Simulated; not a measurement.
B₆H₂. Total charge 0; singlet. Geometry relaxed at PBE0-D4/def2-SVP.

| atom | x (Å) | y (Å) | z (Å) |
| --- | --- | --- | --- |
| B1 | -1.454 | -1.426 | -0.658 |
| B2 | -0.667 | 0.068 | -0.566 |
| B3 | 1.454 | 1.425 | 0.658 |
| B4 | 0.187 | 1.358 | -0.344 |
| B5 | -0.187 | -1.358 | 0.344 |
| B6 | 0.667 | -0.068 | 0.566 |
| H7 | -2.369 | -1.970 | -1.200 |
| H8 | 2.369 | 1.970 | 1.200 |

The restricted singlet is unstable towards broken spin symmetry in Hartree–Fock (as tested in another run); at PBE0-D4/def2-SVP this wasn't settled. The structure comes from a short search, and lower isomers may exist.

Problem. Estimate the harmonic wavenumbers at RKS PBE0-D4/def2-SVP (unscaled). Is this a minimum?

Solution. 122, 189, 303, 467, 572, 631, 692, 705, 738, 763, 779, 882, 962, 1059, 1319, 1434, 2752, 2755 cm⁻¹. Yes, no mode is imaginary beyond noise. Zero-point energy 102.4 kJ/mol. Run time 37 s (4 threads of Arm Neoverse V2 on a shared host).
